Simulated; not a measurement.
The numbers below are computed, except where a source is named.
Species: the americium ion Am32+. Configuration: [Kr] 4d10 4f14 5s2 5p1. Code: a radial shooting solver on a logarithmic mesh with Libxc functionals. Model: scalar-relativistic Kohn-Sham, PBE, spin-polarised, spherical densities, point nucleus; open shells are filled with parallel spins first (spin-orbit coupling, left out, can overturn this in heavy ions).

Normalised radial functions P(r) = r R(r), r in bohr:

```
   r/bohr * 5s down (the largest magnitude, 1.54, reaches the edge; | marks zero)
0.0006898                             |  *
0.0008982                             |  *
  0.00117                             |   *
 0.001511                             |   *
 0.001967                             |    *
 0.002562                             |    *
 0.003336                             |     *
 0.004343                             |     *
 0.005656                             |     *
 0.007364                             |    *
 0.009513                             |   *
  0.01239                             | *
  0.01613                            *|
    0.021                        *    |
  0.02735                     *       |
  0.03561                    *        |
  0.04637                       *     |
   0.0599                             *
  0.07799                             |       *
   0.1016                             |            *
   0.1322                             |       *
   0.1722                       *     |
   0.2242            *                |
    0.292                *            |
   0.3771                             |      *
   0.4911                             |                        *
   0.6395                             |                          *
   0.8327                             |              *
    1.084                             |   *
    1.412                             |*
    1.838                             *
```

5s down: eigenvalue -1181.5 eV, 4 radial nodes at r = 0.0145, 0.0601, 0.155, 0.349 bohr, <r> = 0.577 bohr, 90 % of the charge inside 0.805 bohr.

The run behind this took 0.28 s on one thread of Arm Neoverse V2. The host was shared with other jobs.
